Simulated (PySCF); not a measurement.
C₃H₈BFO, SMILES COB(C)CF.

Geometry: PBE0-D3(BJ)/def2-SVP. The geometry has at least one imaginary mode, so it is a saddle point at that level. This is a generated structure with no PubChem entry under its InChIKey; it may be hypothetical. The values are those of a single conformer.

Two levels are set side by side: TDA-PBE/def2-SVPD (PySCF) and TDA-LC-ωPBE/def2-SVPD (PySCF). Vertical, same geometry. The lowest singlet is HOMO→LUMO 99 % with PBE and HOMO→LUMO+1 93 % with the other functional; states are paired by order. Differences are taken from unrounded values.

| quantity | TDA-LC-ωPBE |
|---|---|
| lowest singlet excitation (eV) | 6.95 |
| lowest triplet excitation (TDA) (eV) | 6.33 |
| first bright state (f over 0.05) (eV) | 8.85 |
| its oscillator strength | 0.16 |

What does TDA-PBE give, and how far is it from TDA-LC-ωPBE? (Estimate from the structure and the level; the computed values follow.)


```tsv
quantity	TDA-PBE	TDA-PBE minus TDA-LC-ωPBE
lowest singlet excitation (eV)	6.04	-0.91
lowest triplet excitation (TDA) (eV)	5.55	-0.77
first bright state (f over 0.05) (eV)	7.02	-1.83
its oscillator strength	0.09	-0.07
```

Functionals without exact exchange tend to place singlet excitations lower, as here. Differences between two approximate levels are no errors against the true value.

Rough cost on one machine, each run with all the roots and properties that it gave: TDA-LC-ωPBE against TDA-PBE about 3 times.
